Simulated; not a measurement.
Am24+, configuration [Xe] 4f14 5d3 (the NIST ground configuration).

Method: scalar-relativistic Kohn-Sham, r2SCAN, spin-polarised, spherical densities, finite nucleus; open shells are filled with parallel spins first (spin-orbit coupling, left out, can overturn this in heavy ions); meta-GGA in the generalised Kohn-Sham scheme; Fermi nuclear charge, rms radius 5.9048 fm; computed with a radial shooting solver on a logarithmic mesh with Libxc functionals.

Energy parts (hartree):
| part | energy |
|---|---|
| total | -30153.8263 |
| kinetic | 35947.7658 |
| electron-nucleus | -75198.0153 |
| Hartree | 9573.6196 |
| exchange-correlation | -477.1964 |

Orbitals (lengths in bohr, moments of r in powers of bohr; r(90%) holds 90 % of the orbital's charge):
orbital  occ.  eigenvalue (hartree)  <1/r>  r(90%)
1s up       1             -4635.476  130.0  0.0242
1s down     1             -4635.477  130.0  0.0242
2s up       1             -896.7400  30.69  0.0854
2s down     1             -896.6891  30.69  0.0854
2p up       3             -740.6760  25.17  0.0840
2p down     3             -740.6330  25.17  0.0840
3s up       1             -245.3830  11.30   0.207
3s down     1             -245.3725  11.30   0.207
3p up       3             -202.2273  9.755   0.218
3p down     3             -202.2133  9.755   0.218
3d up       5             -166.4995  9.006   0.205
3d down     5             -166.4666  9.006   0.205
4s up       1             -79.53632  4.953   0.432
4s down     1             -79.49810  4.950   0.433
4p up       3             -65.33672  4.335   0.471
4p down     3             -65.30524  4.333   0.471
4d up       5             -51.62403  3.922   0.498
4d down     5             -51.58223  3.922   0.497
4f up       7             -37.40035  3.593   0.504
4f down     7             -37.35215  3.595   0.503
5s up       1             -33.06751  2.348   0.842
5s down     1             -32.86892  2.360   0.840
5p up       3             -28.23065  2.080   0.926
5p down     3             -27.99579  2.089   0.924
5d up       3             -23.10650  1.854    1.02
5d down     0             -22.84471  1.862    1.02

The highest occupied level is 5d up at -628.76 eV. The electron density at the nucleus is 8.748e+06 e/bohr^3 (large components only). Spin moment in Bohr magnetons: 3. Summed over all electrons, <r^2> = 9.890 bohr^2, which gives a Langevin (diamagnetic) susceptibility term of -7.83 x 10^-6 cm^3/mol. The density falls to 0.001 e/bohr^3 at r = 1.61 bohr. The spin density at the nucleus is -103.5 e/bohr^3 (1s -1.5, 2s -38.3, 3s 11.6, 4s 54.8, 5s -130.1). For comparison, the ionisation energy in NIST's Atomic Spectra Database is 646 eV (theoretical). In exact Kohn-Sham theory the highest level is minus the ionisation energy; the functional's error, spin-orbit coupling or QED terms that a run lacks, the filling of open shells and the uncertainty of a tabulated value can all part the two.

Cost: the calculation behind this took 0.26 s of wall time on one thread (processor not recorded).
